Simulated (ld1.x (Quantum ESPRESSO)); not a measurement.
## Pseudopotential generation for Tm (Z = 69): TM, BLYP, scalar-relativistic.

ld1.x (Quantum ESPRESSO) 7.5 input, shortened:

```
&input
   title='Tm', zed=69., rel=1, dft='BLYP', iswitch=3,
   config='[Xe] 4f13 5d0 6s2 6p0'
 /
 &inputp
   pseudotype=2, tm=.true., lloc=-1, rcloc=2.70,
   nlcc=.true., rcore=0.30
 /
4
5S  1  0   2.00   0.00  1.15  1.15  0.0
5P  2  1   6.00   0.00  2.30  2.30  0.0
5D  3  2   0.00   0.00  3.55  3.55  0.0
4F  4  3  13.00   0.00  0.70  0.70  0.0
 &test
   configts(1)='4f13 5s2 5p6 5d0 6s2 6p0'
 /
```

Occupied shells without a wave of their own: 6s. They enter only through the test configuration that unscreens the potential, and ld1.x also counts them in the model core charge.

All-electron outer shells of the reference configuration (BLYP, scalar-relativistic, ld1.x):

```csv
shell,level (eV),outermost node (bohr),outermost maximum (bohr)
4p,-325.97,0.26,0.49
4d,-171.33,0.24,0.50
5s,-53.15,0.59,1.10
5p,-26.68,0.63,1.26
6s,-3.76,1.49,3.29
4f,-2.87,–,0.50
6p,-0.99,1.84,4.79
5d,-0.68,0.72,2.15
```

Problem. Does this generation succeed?

Solution. No. ld1.x (Quantum ESPRESSO) 7.5 stopped with "run_pseudo: Errors in PS-KS equation": the pseudo-atom solver did not find the valence states with the expected number of nodes, which is the usual sign of a ghost state. Before that it printed "Warning: n=4, l=3 expected 0 nodes, found 1".

Timing: the calculation behind this lasted 1.4 s of wall time on one thread (processor not recorded).
